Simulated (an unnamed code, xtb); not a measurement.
**CHGeNaSi: which of two structures lies lower**

We compare a, a singlet given by its coordinates, with b, a singlet given by its coordinates. Both are isolated molecules in the gas phase, relaxed with B3LYP-D3(BJ)/def2-SVP.

a (Å):

```yaml
atoms:
  - { symbol: C, position_ang: [2.5822, -0.0019, 2.6609] }
  - { symbol: Ge, position_ang: [1.7427, 1.7130, 3.1174] }
  - { symbol: Na, position_ang: [0.0522, -0.4342, 2.9414] }
  - { symbol: Si, position_ang: [4.0277, 1.0586, 2.6595] }
  - { symbol: H, position_ang: [2.4370, -1.0778, 2.4715] }
```

Close contacts (Å): C1–Ge2 1.96, C1–Na3 2.58, C1–Si4 1.79, Ge2–Na3 2.74, Ge2–Si4 2.42, C1–H5 1.10.

b (Å):

```yaml
atoms:
  - { symbol: C, position_ang: [-1.0405, -1.3043, -2.0251] }
  - { symbol: Ge, position_ang: [-1.4469, 0.4001, -1.3301] }
  - { symbol: Na, position_ang: [0.3736, 0.7547, 0.9486] }
  - { symbol: Si, position_ang: [0.2170, -1.5797, -0.8031] }
  - { symbol: H, position_ang: [-1.4633, -1.8555, -2.8704] }
```

Close contacts (Å): C1–Ge2 1.88, C1–Si4 1.77, Ge2–Na3 2.94, Na3–Si4 2.92, C1–H5 1.09.

**Question.** Which of the two would you expect CCSD(T)/def2-TZVP electronic energies to favour?

**Answer.** Structure b; the calculation gives E(b) − E(a) = −0.241 eV.

The same difference at several levels:

```
                level               geometry  E(b) − E(a) (eV)  departure from the last row (eV)  job, with rough time for the two
B3LYP-D3(BJ)/def2-SVP  B3LYP-D3(BJ)/def2-SVP              −0.280                            −0.039                optimisation, 62 s
         HF/def2-TZVP  B3LYP-D3(BJ)/def2-SVP              −0.190                            +0.052           part of the CCSD(T) run
        MP2/def2-TZVP  B3LYP-D3(BJ)/def2-SVP              −0.242                             0.000           part of the CCSD(T) run
    CCSD(T)/def2-TZVP  B3LYP-D3(BJ)/def2-SVP              −0.241                                               single point, 2.1 min
```

The levels shown agree on the order. The largest departure from CCSD(T)/def2-TZVP is that of HF/def2-TZVP, 0.052 eV. Levels run at GFN2-xTB geometries aren't shown.

With harmonic frequencies from B3LYP-D3(BJ)/def2-SVP (ideal gas, rigid rotor, one conformer each, 298.15 K, 1 atm): on the last row, ΔE + ΔZPE = −0.228, ΔH = −0.229, ΔG = −0.226 eV.

The correlated steps freeze 16 core orbitals; the filled d shell of Ge is correlated; the last core shell of Na is correlated, in a basis made for valence electrons. Run with the unnamed code; the last row on 2 threads of Intel(R) Xeon(R) Processor @ 2.50GHz (Skylake/Cascade Lake) on a shared host.
